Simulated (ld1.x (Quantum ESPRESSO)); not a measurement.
PW91 PAW dataset for Fr (Z = 87), fully relativistic all-electron reference.

The input file (ld1.x (Quantum ESPRESSO) 7.5):

```
&input
   title='Fr', zed=87., rel=2, dft='PW91', iswitch=3,
   config='[Rn] 6d0 7s0 7p0', rel_dist='average',
   nld=5, rlderiv=4.70, eminld=-3.0, emaxld=5.0, deld=0.02
 /
 &inputp
   pseudotype=3, lpaw=.true., tm=.true., lloc=-2, rcloc=4.25,
   nlcc=.true., new_core_ps=.true., rcore=3.75,
   which_augfun='BESSEL', rmatch_augfun=2.20,
   file_pseudopw='Fr.UPF', file_wfcaegen='ae.wfc', file_wfcncgen='nc.wfc', file_beta='beta', file_chi='chi', file_wfcusgen='us.wfc'
 /
6
7S  1  0   0.00   0.00  3.75  4.20  0.0
7S  1  0   0.00   0.90  3.75  4.20  0.0
6P  2  1   6.00   0.00  3.10  4.05  0.0
7P  3  1   0.00   0.00  3.10  4.05  0.0
6D  3  2   0.00   0.00  3.30  4.35  0.0
6D  3  2   0.00   0.15  3.30  4.35  0.0
 &test
   configts(1)='6p6 6d0 7s0 7p0'
 /
```

Command:

```bash
ld1.x < Fr.in > Fr.out
```

The program printed (shortened: banner, matrices, multipoles, cross overlaps and the repeated all-electron block are left out):

```
Program LD1 v.7.5
     --------------------------- All-electron run ----------------------------

     Fr
     dirac relativistic calculation

     atomic number is 87.00
     dft =PW91   lsd =0 sic =0 latt =0  beta=0.20 tr2=1.0E-14
     Exchange-correlation= PW91
                           (   1   4   2   2   0   0   0)
     mesh =1287 r(mesh) = 100.39294 a.u. xmin = -7.00 dx = 0.01250
     1 Ry =  13.60569312 eV, c = 137.03599908

     n l j   nl                  e(Ry)          e(Ha)          e(eV)
     Spin orbit split results
     1 0 0.5 1S 1( 2.00)     -7439.8435     -3719.9217   -101224.2273
     2 0 0.5 2S 1( 2.00)     -1359.9263      -679.9632    -18502.7399
     2 1 0.5 2P 1( 2.00)     -1308.6658      -654.3329    -17805.3050
     2 1 1.5 2P 1( 4.00)     -1094.7154      -547.3577    -14894.3623
     3 0 0.5 3S 1( 2.00)      -335.6633      -167.8316     -4566.9314
     3 1 0.5 3P 1( 2.00)      -312.4684      -156.2342     -4251.3485
     3 1 1.5 3P 1( 4.00)      -263.9195      -131.9598     -3590.8082
     4 0 0.5 4S 1( 2.00)       -81.4788       -40.7394     -1108.5759
     4 1 0.5 4P 1( 2.00)       -71.2281       -35.6141      -969.1083
     4 1 1.5 4P 1( 4.00)       -58.9450       -29.4725      -801.9881
     3 2 1.5 3D 1( 4.00)      -226.5455      -113.2727     -3082.3080
     3 2 2.5 3D 1( 6.00)      -216.4340      -108.2170     -2944.7350
     5 0 0.5 5S 1( 2.00)       -16.6210        -8.3105      -226.1408
     5 1 0.5 5P 1( 2.00)       -12.8610        -6.4305      -174.9834
     5 1 1.5 5P 1( 4.00)       -10.2277        -5.1138      -139.1548
     4 2 1.5 4D 1( 4.00)       -42.4357       -21.2178      -577.3669
     4 2 2.5 4D 1( 6.00)       -40.1517       -20.0759      -546.2922
     6 0 0.5 6S 1( 2.00)        -2.4699        -1.2349       -33.6047
     5 2 1.5 5D 1( 4.00)        -4.8174        -2.4087       -65.5440
     5 2 2.5 5D 1( 6.00)        -4.4523        -2.2261       -60.5766
     4 3 2.5 4F 1( 6.00)       -18.5697        -9.2849      -252.6536
     4 3 3.5 4F 1( 8.00)       -18.0096        -9.0048      -245.0335
     6 1 0.5 6P 1( 2.00)        -1.5328        -0.7664       -20.8548
     6 1 1.5 6P 1( 4.00)        -1.1928        -0.5964       -16.2283
     6 2 1.5 6D 1( 0.00)        -0.3140        -0.1570        -4.2723
     6 2 2.5 6D 1( 0.00)        -0.2988        -0.1494        -4.0648
     7 0 0.5 7S 1( 0.00)        -0.4462        -0.2231        -6.0712
     7 1 0.5 7P 1( 0.00)        -0.2814        -0.1407        -3.8291
     7 1 1.5 7P 1( 0.00)        -0.2405        -0.1202        -3.2715
     Averaged results
     1 0     1S 1( 2.00)     -7439.8435     -3719.9217   -101224.2273
     2 0     2S 1( 2.00)     -1359.9263      -679.9632    -18502.7399
     2 1     2P 1( 6.00)     -1166.0322      -583.0161    -15864.6765
     3 0     3S 1( 2.00)      -335.6633      -167.8316     -4566.9314
     3 1     3P 1( 6.00)      -280.1025      -140.0512     -3810.9883
     4 0     4S 1( 2.00)       -81.4788       -40.7394     -1108.5759
     4 1     4P 1( 6.00)       -63.0394       -31.5197      -857.6948
     3 2     3D 1(10.00)      -220.4786      -110.2393     -2999.7642
     5 0     5S 1( 2.00)       -16.6210        -8.3105      -226.1408
     5 1     5P 1( 6.00)       -11.1055        -5.5527      -151.0977
     4 2     4D 1(10.00)       -41.0653       -20.5327      -558.7221
     6 0     6S 1( 2.00)        -2.4699        -1.2349       -33.6047
     5 2     5D 1(10.00)        -4.5983        -2.2992       -62.5635
     4 3     4F 1(14.00)       -18.2497        -9.1248      -248.2992
     6 1     6P 1( 6.00)        -1.3061        -0.6531       -17.7705
     6 2     6D 1( 0.00)        -0.3049        -0.1524        -4.1478
     7 0     7S 1( 0.00)        -0.4462        -0.2231        -6.0712
     7 1     7P 1( 0.00)        -0.2541        -0.1271        -3.4574

     final scf error:  7.8E-15 reached in  39 iterations

     Etot =  -48661.425873 Ry,  -24330.712936 Ha, -662072.427350 eV

     Ekin =   58066.243419 Ry,   29033.121709 Ha,  790031.488762 eV
     Encl = -124268.361364 Ry,  -62134.180682 Ha,-1690757.189616 eV
     Eh   =   18410.758240 Ry,    9205.379120 Ha,  250491.126779 eV
     Exc  =    -870.066168 Ry,    -435.033084 Ha,  -11837.853274 eV

     normalization and overlap integrals

     s(1S/1S) =  1.000000  <r> =   0.0148  <r2> =    0.0003  r(max) =   0.0090
     s(2S/2S) =  1.000000  <r> =   0.0614  <r2> =    0.0045  r(max) =   0.0528
     s(2P/2P) =  1.000000  <r> =   0.0501  <r2> =    0.0032  r(max) =   0.0386
     s(2P/2P) =  1.000000  <r> =   0.0597  <r2> =    0.0043  r(max) =   0.0466
     s(3S/3S) =  1.000000  <r> =   0.1598  <r2> =    0.0294  r(max) =   0.1491
     s(3P/3P) =  1.000000  <r> =   0.1506  <r2> =    0.0265  r(max) =   0.1383
     s(3P/3P) =  1.000000  <r> =   0.1679  <r2> =    0.0328  r(max) =   0.1548
     s(4S/4S) =  1.000000  <r> =   0.3499  <r2> =    0.1383  r(max) =   0.3317
     s(4P/4P) =  1.000000  <r> =   0.3495  <r2> =    0.1391  r(max) =   0.3276
     s(4P/4P) =  1.000000  <r> =   0.3850  <r2> =    0.1684  r(max) =   0.3621
     s(3D/3D) =  1.000000  <r> =   0.1453  <r2> =    0.0248  r(max) =   0.1205
     s(3D/3D) =  1.000000  <r> =   0.1505  <r2> =    0.0264  r(max) =   0.1236
     s(5S/5S) =  1.000000  <r> =   0.7503  <r2> =    0.6299  r(max) =   0.7023
     s(5P/5P) =  1.000000  <r> =   0.7891  <r2> =    0.7001  r(max) =   0.7291
     s(5P/5P) =  1.000000  <r> =   0.8719  <r2> =    0.8544  r(max) =   0.8058
     s(4D/4D) =  1.000000  <r> =   0.3850  <r2> =    0.1710  r(max) =   0.3531
     s(4D/4D) =  1.000000  <r> =   0.3960  <r2> =    0.1807  r(max) =   0.3621
     s(6S/6S) =  1.000000  <r> =   1.7634  <r2> =    3.4864  r(max) =   1.5826
     s(5D/5D) =  1.000000  <r> =   1.0167  <r2> =    1.1805  r(max) =   0.8906
     s(5D/5D) =  1.000000  <r> =   1.0496  <r2> =    1.2587  r(max) =   0.9246
     s(4F/4F) =  1.000000  <r> =   0.3944  <r2> =    0.1839  r(max) =   0.3116
     s(4F/4F) =  1.000000  <r> =   0.4001  <r2> =    0.1891  r(max) =   0.3156
     s(6P/6P) =  1.000000  <r> =   2.0432  <r2> =    4.7213  r(max) =   1.7711
     s(6P/6P) =  1.000000  <r> =   2.3234  <r2> =    6.1147  r(max) =   2.0069
     s(6D/6D) =  1.000000  <r> =   4.0697  <r2> =   19.2763  r(max) =   3.1870
     s(6D/6D) =  1.000000  <r> =   4.2236  <r2> =   20.7192  r(max) =   3.3504
     s(7S/7S) =  1.000000  <r> =   4.6380  <r2> =   23.9664  r(max) =   4.2486
     s(7P/7P) =  1.000000  <r> =   5.6600  <r2> =   35.9543  r(max) =   5.1248
     s(7P/7P) =  1.000000  <r> =   6.2567  <r2> =   44.1871  r(max) =   5.4553

     ------------------------ End of All-electron run ------------------------

     --------------------- Generating PAW atomic setup --------------------

      Generating local potential from pseudized AE potential:
      Matching radius rcloc =   4.2500
      Enforcing V''(0)=0 (lloc=-2)

      Local pseudo, rcloc= 4.302 Estimated cut-off energy=     2.11 Ry

      Computing core charge for nlcc:

       r > 3.80 : true rho core
      Core charge pseudized with two Bessel functions
      Integrated core pseudo-charge :   0.69

     Fully relativistic calculation: |psi|^2

     Wfc 7S LC norm =  0.99997251 SC norm =  0.00002639 missing  0.00000111
     Speed at rcutus      0.283 a.u.,  v/c =  0.002066,  (v/c)^2 =  0.00000427

     Wfc 6P LC norm =  0.99985890 SC norm =  0.00014110 missing  0.00000001
     Speed at rcutus      0.136 a.u.,  v/c =  0.000991,  (v/c)^2 = -0.00000098

     Wfc 6P LC norm =  0.99989165 SC norm =  0.00010828 missing  0.00000007
     Speed at rcutus      0.156 a.u.,  v/c =  0.001142,  (v/c)^2 = -0.00000130

     Wfc 7P LC norm =  0.99998087 SC norm =  0.00001900 missing  0.00000013
     Speed at rcutus      0.293 a.u.,  v/c =  0.002140,  (v/c)^2 =  0.00000458

     Wfc 7P LC norm =  0.99998314 SC norm =  0.00001504 missing  0.00000182
     Speed at rcutus      0.244 a.u.,  v/c =  0.001779,  (v/c)^2 =  0.00000317

     Wfc 6D LC norm =  0.99996807 SC norm =  0.00003190 missing  0.00000003
     Speed at rcutus      0.292 a.u.,  v/c =  0.002128,  (v/c)^2 =  0.00000453

     Wfc 6D LC norm =  0.99997067 SC norm =  0.00002744 missing  0.00000190
     Speed at rcutus      0.301 a.u.,  v/c =  0.002200,  (v/c)^2 =  0.00000484
      Wfc-us  7S rcutus= 4.196  Estimated cut-off energy=     7.00 Ry
      Wfc-us  7S rcutus= 4.196  Estimated cut-off energy=     5.04 Ry
      Wfc-us  6P rcutus= 4.092  Estimated cut-off energy=     5.33 Ry
      Wfc-us  6P rcutus= 4.092  Estimated cut-off energy=     5.20 Ry
      Wfc-us  7P rcutus= 4.092  Estimated cut-off energy=    10.04 Ry
      Wfc-us  7P rcutus= 4.092  Estimated cut-off energy=     9.81 Ry
      Wfc-us  6D rcutus= 4.302  Estimated cut-off energy=     6.15 Ry
      Wfc-us  6D rcutus= 4.302  Estimated cut-off energy=     6.12 Ry
      Wfc-us  6D rcutus= 4.302  Estimated cut-off energy=     9.43 Ry
      Wfc-us  6D rcutus= 4.302  Estimated cut-off energy=     8.88 Ry

     Required augmentation: BESSEL   radius:    2.200000
     Suggested rho cutoff for augmentation:  20.18 Ry

     Estimated PAW energy = -885.233814 Ryd

     ------------------- End of pseudopotential generation -------------------

     Computing logarithmic derivative in   4.72497

       Warning: n=1, l=0 expected 0 nodes, found 1
       Setting wfc to zero for this iteration
       (This warning will only be printed once per wavefunction)

       Zero norm: self consistency problem; state:  5 (l=  0, j=0.5)
     Computing logarithmic derivative in   4.72497
     Computing the partial wave expansion
     R is outside the sphere for l=    0 j= 0.50
     R is outside the sphere for l=    0 j= 0.50
     R is outside the sphere for l=    1 j= 0.50
     R is outside the sphere for l=    1 j= 0.50
     R is outside the sphere for l=    1 j= 1.50
     R is outside the sphere for l=    1 j= 1.50
     R is outside the sphere for l=    2 j= 1.50
     R is outside the sphere for l=    2 j= 1.50
     R is outside the sphere for l=    2 j= 2.50
     R is outside the sphere for l=    2 j= 2.50

     ---------------------- Testing the pseudopotential ----------------------

     Fr
     dirac relativistic calculation

     atomic number is 87.00   valence charge is  7.00
     dft = SLA  PW   GGX  GGC   lsd =0 sic =0 latt =0  beta=0.20 tr2=1.0E-14
     mesh =1287 r(mesh) = 100.39294 xmin = -7.00 dx = 0.01250

     n l  j  nl             e AE (Ry)       e PS (Ry)    De AE-PS (Ry)
     2 1 0.5 6P   1( 2.00)       -1.53280       -1.53280       -0.00000
     2 1 1.5 6P   1( 4.00)       -1.19276       -1.19276       -0.00000
     3 2 1.5 6D   1( 0.00)       -0.31401       -0.31401       -0.00000
     3 2 2.5 6D   1( 0.00)       -0.29876       -0.29876       -0.00000
     1 0 0.5 7S   1( 0.00)       -0.44622       -0.44622        0.00000
     3 1 0.5 7P   1( 0.00)       -0.28143       -0.28143       -0.00000
     3 1 1.5 7P   1( 0.00)       -0.24045       -0.24045       -0.00000

     eps = 7.0E-15  iter =  3

     Etot =  -48661.425873 Ry,  -24330.712936 Ha, -662072.427350 eV
     Etotps =  -885.233814 Ry,    -442.616907 Ha,  -12044.219621 eV

     Ekin =      57.598883 Ry,      28.799442 Ha,     783.672729 eV
     Encl =     -87.324129 Ry,     -43.662064 Ha,   -1188.105298 eV
     Ehrt =      14.557600 Ry,       7.278800 Ha,     198.066244 eV
     Ecxc =    -870.066169 Ry,    -435.033085 Ha,  -11837.853295 eV
     (Ecc =      -0.248250 Ry,      -0.124125 Ha,      -3.377610 eV)

     ---------------------- End of pseudopotential test ----------------------
```

Generation and configuration tests took about 4.7 s on one core of a shared server CPU.

Transferability test of the new file with ld1.x, input:

```
&input
   title='Fr', zed=87., rel=2, dft='PW91', iswitch=2,
   config='[Rn] 6d0 7s0 7p0', rel_dist='average'
 /
 &test
   file_pseudo='Fr.UPF', nconf=7,
   configts(1)='6p6 6d0 7s0 7p0',
   configts(2)='6p6 6d0 7s1 7p0',
   configts(3)='6p6 6d0 7s0.5 7p0',
   configts(4)='6p6 6d0 7s0 7p1',
   configts(5)='6p6 6d1 7s0 7p0',
   configts(6)='6p6 6d0.5 7s0.5 7p0',
   configts(7)='6p5 6d0 7s1 7p0'
 /
```

```bash
ld1.x < Fr.test.in > Fr.test.out
```

Pseudopotential blocks of its output, shortened (energy terms left out; the distinct warnings before each block abridged to one line each):

```
     Warning: n=1, l=0 expected 0 nodes, found 1
     ---------------------- Testing the pseudopotential ----------------------

     n l  j  nl             e AE (Ry)       e PS (Ry)    De AE-PS (Ry)
     2 1 0.5 6P   1( 2.00)       -1.53280       -1.53280       -0.00000
     2 1 1.5 6P   1( 4.00)       -1.19276       -1.19276       -0.00000
     3 2 1.5 6D   1( 0.00)       -0.31401       -0.31401       -0.00000
     3 2 2.5 6D   1( 0.00)       -0.29876       -0.29876       -0.00000
     1 0 0.5 7S   1( 0.00)       -0.44622       -0.44622        0.00000
     3 1 0.5 7P   1( 0.00)       -0.28143       -0.28143       -0.00000
     3 1 1.5 7P   1( 0.00)       -0.24045       -0.24045       -0.00000

     eps = 4.5E-15  iter =  3

     Etot =  -48661.425873 Ry,  -24330.712936 Ha, -662072.427350 eV
     Etotps =  -885.233814 Ry,    -442.616907 Ha,  -12044.219620 eV

     ---------------------- End of pseudopotential test ----------------------
```

The test run then stopped with an error in new_paw_hamiltonian: “negative rho”.
